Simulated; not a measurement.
`FC[SiH](F)[AlH2]` + H₂S → `FC[SiH](F)S` + `[AlH3]` at 298.15 K and 1 bar (cleavage of the Si–Al bond).

Isolated molecules relaxed with PBE0-D4/def2-TZVP; ΔE leaves out vibrations. CCSD(T)/CBS adds triple-zeta CCSD(T) − MP2 to the extrapolated MP2 energy (def2 sets, frozen cores). This one scheme is used for every species. Each species was taken in one conformer, which may not be the lowest.

```tsv
species	CCSD(T)/CBS energy (Eh)	H − E (kJ/mol)	S (J/(mol·K))
`FC[SiH](F)[AlH2]`	-771.76241	167.8	377.1
H₂S	-398.97279	49.9	205.7
`FC[SiH](F)S`	-926.98460	156.5	349.8
`[AlH3]`	-243.78045	58.9	207.5
```

H − E and S are ideal-gas, rigid-rotor, harmonic terms from PBE0-D4/def2-TZVP, for one conformer and one mirror image of each species. 1 Eh = 2625.50 kJ/mol, R = 8.31446 J/(mol·K).

Problem. By hand: ΔE, ΔH, ΔS and ΔG.

Solution. ΔE = (-926.98460) + (-243.78045) − (-771.76241) − (-398.97279) = -0.02985 Eh = -78.4 kJ/mol. Δ(H − E) = 156.5 + 58.9 − 167.8 − 49.9 = -2.3, so ΔH = -80.7 kJ/mol. ΔS = 349.8 + 207.5 − 377.1 − 205.7 = -25.5 J/(mol·K). ΔG = -80.7 − 298.15 × (-25.5)/1000 = -73.1 kJ/mol.

Problem. By hand: the equilibrium constant, and the temperature at which ΔG would vanish if ΔH and ΔS stayed fixed.

Solution. log₁₀ K = −ΔG/(RT ln 10) = 12.8. ΔG = 0 at ΔH/ΔS = 3165 K, far beyond where these terms or the molecules hold.

ΔH outweighs TΔS. A doubt of 5 kJ/mol in ΔE shifts log₁₀ K by 0.9 here. Other conformers and mirror images would add mixing entropy, several J/(mol·K) or more a flexible species. These are equilibria of isolated gas molecules and say nothing of rates. Largest T1 diagnostic: 0.012 (customary marks: 0.02 for closed shells, 0.045 for open ones).

Wall-clock times of runs on species here (3 to 10 atoms): PBE0-D4/def2-TZVP relaxation (4 runs), 0.6 to 37 s each; PBE0-D4/def2-TZVP vibrational analysis (4 runs), 2.9 s to 1.9 min each. They ran on 2 to 4 threads of Arm Neoverse V2 (where recorded). Some hosts were shared with other jobs. The program was a development build.
